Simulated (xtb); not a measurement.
Ag, charge -1, singlet (GFN-xTB shapes and energies of metal compounds can be far from the true ones). Base run: GFN1-xTB (xtb).

Geometry (Å):
```xyz
1

Ag     0.0000     0.0000     0.0000
```
Charge -1, spin multiplicity 1.
All else is at xtb's defaults.
Base energy -3.76008 Eh.

Variants of this job, named by their change:

```tsv
change	ΔE vs base (kcal/mol)	SCF cycles
base	0.000	29
charge = -2; multiplicity = 2	367.4	21
charge = -1; multiplicity = 5	182.5	55
charge = 0; multiplicity = 2	-2.07	52
charge = -1; multiplicity = 3	36.65	53
charge = 1; multiplicity = 1	292.7	55
charge = 0; multiplicity = 4	143.0	52
```

All states are at the same geometry, so the differences are vertical. In GFN-xTB differences between charges lack an empirical shift and aren't ionisation energies, and spin states lack spin polarisation.
